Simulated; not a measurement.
Species: No IV. Configuration: [Rn] 5f12.75 7p0.25 (fractional occupations, a model configuration). Method: scalar-relativistic Kohn-Sham, BLYP, spin-polarised, spherical densities, point nucleus; open shells are filled with parallel spins first (spin-orbit coupling, left out, can overturn this in heavy ions); computed with a radial shooting solver on a logarithmic mesh with Libxc functionals.

Normalised radial functions P(r) = r R(r), r in bohr:

r	6s down	5f up	5f down
0.000931	0.0953	0.0000	0.0000
0.001282	0.1122	0.0000	0.0000
0.001752	0.1290	0.0000	0.0000
0.002412	0.1445	0.0000	0.0000
0.003322	0.1547	0.0000	0.0000
0.004575	0.1542	0.0000	0.0000
0.0063	0.1354	0.0001	0.0001
0.008676	0.0904	0.0002	0.0002
0.01185	0.0161	0.0005	0.0005
0.01632	-0.0857	0.0015	0.0015
0.02248	-0.1856	0.0046	0.0046
0.03096	-0.2270	0.0131	0.0131
0.04263	-0.1421	0.0350	0.0349
0.05871	0.0789	0.0854	0.0853
0.0802	0.2909	0.1827	0.1823
0.1104	0.2449	0.3419	0.3412
0.1521	-0.1457	0.5183	0.5172
0.2095	-0.4372	0.5760	0.5747
0.2885	-0.0802	0.3395	0.3386
0.3972	0.5499	-0.2137	-0.2137
0.5471	0.4014	-0.8140	-0.8125
0.7474	-0.5066	-1.0856	-1.0828
1.029	-1.1038	-0.9543	-0.9526
1.417	-0.8831	-0.6230	-0.6247
1.952	-0.3794	-0.3137	-0.3174
2.688	-0.0866	-0.1182	-0.1212
3.702	-0.0091	-0.0299	-0.0314
5.057	-0.0004	-0.0044	-0.0047
6.964	0.0000	-0.0003	-0.0003
9.591	0.0000	0.0000	0.0000

6s down: eigenvalue -95.923 eV, 5 radial nodes at r = 0.0125, 0.0531, 0.137, 0.300, 0.635 bohr, <r> = 1.19 bohr, 90 % of the charge inside 1.69 bohr. 5f up: eigenvalue -39.017 eV, 1 radial node at r = 0.356 bohr, <r> = 0.998 bohr, 90 % of the charge inside 1.58 bohr. 5f down: eigenvalue -38.238 eV, 1 radial node at r = 0.356 bohr, <r> = 1.00 bohr, 90 % of the charge inside 1.58 bohr.

The calculation behind this needed 0.43 s on one thread of Intel Xeon Platinum 8375C. The host was shared with other jobs.
